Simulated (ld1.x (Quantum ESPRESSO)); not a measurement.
# Building the ultrasoft potential for lead (Pb) (LDA (PZ), scalar-relativistic).

ld1.x (Quantum ESPRESSO) 7.5 input, shortened:

```
&input
   title='Pb', zed=82., rel=1, dft='PZ', iswitch=3,
   config='[Xe] 4f14 5d10 6s1.5 6p2.5 6d-2'
 /
 &inputp
   pseudotype=3, tm=.true., lloc=-1, rcloc=2.50,
   nlcc=.true., new_core_ps=.true.,
   which_augfun='PSQ', rmatch_augfun=1.50
 /
6
6S  1  0   1.50   0.00  1.95  2.10  0.0
6S  1  0   0.00  -0.15  1.95  2.10  0.0
6P  2  1   2.50   0.00  2.60  2.75  0.0
6P  2  1   0.00   0.40  2.60  2.75  0.0
6D  3  2  -2.00   0.05  2.40  2.95  0.0
6D  3  2  -2.00   0.65  2.40  2.95  0.0
 &test
   configts(1)='6s1.5 6p2.5'
 /
```

All-electron outer shells of the reference configuration (LDA (PZ), scalar-relativistic, ld1.x):

```tsv
shell	level (eV)	outermost node (bohr)	outermost maximum (bohr)
5p	-86.87	0.49	0.88
5d	-22.15	0.52	1.07
6s	-12.90	1.01	1.95
6p	-4.07	1.18	2.60
```

(1) Does the generator finish with these settings?

## Answers

(1) No. ld1.x (Quantum ESPRESSO) 7.5 stopped with "chargeps: negative rho": the spherical valence density built from the smooth waves and the augmentation charge turned negative at some radius.

The run behind this lasted 0.17 s of wall time on one thread (processor not recorded).
